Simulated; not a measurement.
A geometry optimisation was started from the structure below. AlGaF4, start arrangement: two monomers face to face.

```xyz
6

Al     0.0000     0.0000    -1.7150
Ga     0.0000     0.0000     1.7150
F      1.7800     0.0000    -1.7150
F     -1.7800     0.0000    -1.7150
F      0.0000     1.7900     1.7150
F      0.0000    -1.7900     1.7150
```
Charge 0, spin multiplicity 1.

Task: Does this structure survive relaxation with PBE-D3(BJ)/def2-TZVP, restricted, and what comes out?

Result: After 9 energy evaluations the energy has fallen by 78.8 kcal/mol and the atoms rearrange to a network that is three-dimensional, 5 bonds (1 Al with 3 neighbours, 4 F with 1 neighbour, 1 Ga with 3 neighbours), SMILES [F][Al]([F])[Ga]([F])[F]. Against the start: Newly counted as bonds: Al1–Ga2 (3.43 → 2.48 Å). The end point (C2v): minimum.

Final geometry:
```xyz
6

Al     0.0000     0.0000    -1.2998
Ga     0.0000     0.0000     1.1791
F      1.4410     0.0000    -2.1115
F     -1.4410     0.0000    -2.1115
F      0.0000     1.4655     2.1719
F      0.0000    -1.4655     2.1718
```

Another start of this set ends 23.9 kcal/mol lower at this level (three-dimensional, 5 bonds (1 Al with 4 neighbours, 4 F with 1 neighbour, 1 Ga with 2 neighbours); C3v). Bonds are judged by distance (1.2 times the sum of covalent radii, 1.32 for bridging hydrogen, 1.5 where pieces are held stiffly; atoms across a flat four-ring of two O, N, S or halogen bridges, and doubly bridged s-block atoms, are not joined).
